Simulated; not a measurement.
Results of a calculation; reference values are marked as such.
Species: the astatine ion At48+. Configuration: [Kr] 4d1.

Level of theory: scalar-relativistic Kohn-Sham, PBEsol, spin-unpolarised, spherical densities, finite nucleus; Fermi nuclear charge, rms radius 5.5391 fm (a radial shooting solver on a logarithmic mesh with Libxc functionals).

Energy parts (eV):
total: -577622.79
kinetic: 665522.47
electron-nucleus: -1349968.44
Hartree: 115162.19
exchange-correlation: -8339.00

Orbitals (lengths in bohr, moments of r in powers of bohr; r(90%) holds 90 % of the orbital's charge):
orbital,occ.,eigenvalue (eV),r(90%),<1/r>,<r>,<r^4>
1s,2,-98276.93,0.0281,107.2,0.01529,2.957e-07
2s,2,-19823.39,0.100,25.22,0.06428,0.00004183
2p,6,-17236.43,0.0960,21.87,0.05878,0.00003550
3s,2,-6599.919,0.240,9.467,0.1640,0.001410
3p,6,-5861.054,0.247,8.511,0.1658,0.001567
3d,10,-5162.588,0.231,7.961,0.1497,0.001165
4s,2,-3073.945,0.466,4.558,0.3297,0.02071
4p,6,-2800.432,0.488,4.186,0.3420,0.02458
4d,1,-2523.912,0.492,3.918,0.3389,0.02505

The highest occupied level is 4d at -2523.9 eV. The electron density at the nucleus is 3.805e+06 e/bohr^3 (large components only). The density falls to 0.001 e/bohr^3 at r = 0.90 bohr. For comparison, the ionisation energy in NIST's Atomic Spectra Database is 2576 eV (theoretical). In exact Kohn-Sham theory the highest level is minus the ionisation energy, but local and semilocal functionals leave it too shallow, through self-interaction and a potential that decays too fast; potentials with the right tail come closer. Summed over all electrons, <r^2> = 1.719 bohr^2, which gives a Langevin (diamagnetic) susceptibility term of -1.36 x 10^-6 cm^3/mol.

Beside tabulated values, note that spin-unpolarised runs miss the spin-polarisation part of the exchange energy of open shells, and scalar-relativistic runs lack spin-orbit coupling.

Run time: the calculation behind this needed 0.1 s of wall time on one thread (processor not recorded).
